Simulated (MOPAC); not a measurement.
MOPAC input (AM1):

```
AM1 1SCF UHF MS=0.5 GEO-OK AUX(PRECISION=9) THREADS=1
H4N

N     0.17179300 1    0.21719800 1    0.17938500 1
H    -0.29166900 1   -0.45401300 1    0.77957200 1
H    -0.53335700 1    0.68929400 1   -0.37327700 1
H     0.78301800 1   -0.28839200 1   -0.45016000 1
H    -1.16054000 1   -1.46727600 1   -1.21183100 1
```

From the output:

```
                                                       MOPAC v23.2.5 Linux

          FINAL HEAT OF FORMATION =         44.31035 KCAL/MOL =     185.39452 KJ/MOL

          COSMO AREA              =         62.12 SQUARE ANGSTROMS
          COSMO VOLUME            =         41.07 CUBIC ANGSTROMS

          IONIZATION POTENTIAL    =         10.361637 EV
          ALPHA SOMO LUMO (EV)    =        -10.362  4.095
          BETA  SOMO LUMO (EV)    =        -10.504  0.957
          NO. OF ALPHA ELECTRONS  =          5
          NO. OF BETA  ELECTRONS  =          4
          MOLECULAR WEIGHT        =         18.0383         POINT GROUP:  C3v

          MOLECULAR DIMENSIONS (Angstroms)

            Atom       Atom       Distance
            H     5    N     1     2.55891
            H     3    H     4     1.64153
            H     2    H     3     1.42161

          SCF CALCULATIONS        =          1

   ATOM   CHEMICAL          X               Y               Z
  NUMBER   SYMBOL      (ANGSTROMS)     (ANGSTROMS)     (ANGSTROMS)

     1       N          0.17179300  *   0.21719800  *   0.17938500  *
     2       H         -0.29166900  *  -0.45401300  *   0.77957200  *
     3       H         -0.53335700  *   0.68929400  *  -0.37327700  *
     4       H          0.78301800  *  -0.28839200  *  -0.45016000  *
     5       H         -1.16054000  *  -1.46727600  *  -1.21183100  *

                             CARTESIAN COORDINATES

   1    N        0.171793000     0.217198000     0.179385000
   2    H       -0.291669000    -0.454013000     0.779572000
   3    H       -0.533357000     0.689294000    -0.373277000
   4    H        0.783018000    -0.288392000    -0.450160000
   5    H       -1.160540000    -1.467276000    -1.211831000

           Empirical Formula: H4 N  =     5 atoms

      MOLECULAR POINT GROUP   :   C3v

          ALPHA EIGENVALUES
 -32.52303 -15.79810 -15.79810 -12.00912 -10.36164   4.09540   5.98307   5.98307

           BETA EIGENVALUES
 -32.48229 -15.79492 -15.79491 -10.50365   0.95656   4.13573   5.97941   5.97942

              NET ATOMIC CHARGES AND DIPOLE CONTRIBUTIONS

  ATOM NO.   TYPE          CHARGE      No. of ELECS.   s-Pop       p-Pop
    1          N          -0.381730        5.3817     1.60036     3.78137
    2          H           0.129262        0.8707     0.87074
    3          H           0.129262        0.8707     0.87074
    4          H           0.129262        0.8707     0.87074
    5          H          -0.006056        1.0061     1.00606
 DIPOLE           X         Y         Z       TOTAL
 POINT-CHG.    -0.307    -0.389    -0.321     0.590
 HYBRID        -0.637    -0.806    -0.665     1.224
 SUM           -0.944    -1.194    -0.986     1.814

          ATOMIC ORBITAL ELECTRON POPULATIONS

     Atom    s        px        py        pz
    1  N   1.60036   1.22464   1.31800   1.23873
    2  H   0.87074
    3  H   0.87074
    4  H   0.87074
    5  H   1.00606

                    (SZ)    =    0.500000
                    (S**2)  =    0.750058

          ATOMIC ORBITAL SPIN POPULATIONS

    Atom   Total    s     px     py     pz
         Atomic
    1  N  0.0133 -0.001  0.004  0.006  0.004
    2  H -0.0019 -0.002
    3  H -0.0019 -0.002
    4  H -0.0019 -0.002
    5  H  0.9924  0.992

 **********************
 *                    *
 * JOB ENDED NORMALLY *
 *                    *
 **********************

 == MOPAC DONE ==
```

The geometry given is a B3LYP-D3(BJ)/def2-TZVP minimum.
